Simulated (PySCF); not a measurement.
Shifts of the heteroatoms

Numbering as in the mapped SMILES `[N:1]#[C:2][c:3]1[cH:4][cH:5][c:6]([CH:7]=[O:8])[cH:9][cH:10]1`. Each H is labelled by its parent atom.

[PySCF: geometry from PBE0-D3(BJ)/def2-TZVP; NMR shieldings at B97-2/pcSseg-2/GIAO; single conformer; isolated molecule; one averaged value for each set of equivalent atoms; relativity neglected]

**Question.** Predict the ¹⁵N NMR data.

**Answer.** 
```tsv
atoms	environment	σ (ppm)	δ (ppm)
N1	nitrile nitrogen	-51.1	-102.7
```

Shieldings were converted by a linear fit to measured shifts: ¹⁵N: δ = -149.73 − 0.920σ (rms 6.4 ppm, 44 shifts vs CH3NO2, solution or neat liquid). Occasional misses reach two or three times the rms, and more in compound classes unlike the fitted ones.

On a 600 MHz spectrometer ¹⁵N resonates near 60.8 MHz, so 1 ppm is 60.8 Hz.

**Question.** What are the ¹⁷O shifts?

**Answer.** 
| atoms | environment | σ (ppm) | δ (ppm) |
| --- | --- | --- | --- |
| O8 | aldehyde oxygen | -324.3 | 581.1 |

Shieldings were converted by a linear fit to measured shifts: ¹⁷O (scatter 12.2 ppm rms vs liquid water, solution or neat liquid). A few per cent of atoms miss by over 2 rms, more outside the fitted compound classes.

On a 400 MHz spectrometer ¹⁷O resonates near 54.2 MHz, so 1 ppm is 54.2 Hz.

Cost: the B97-2/pcSseg-2 NMR shielding run behind this (15 atoms in its input) took 2.9 min on 2 threads of Intel Xeon at 2.5 GHz, with a peak memory of 2.8 GiB. The host was shared with other jobs, which can slow a run.
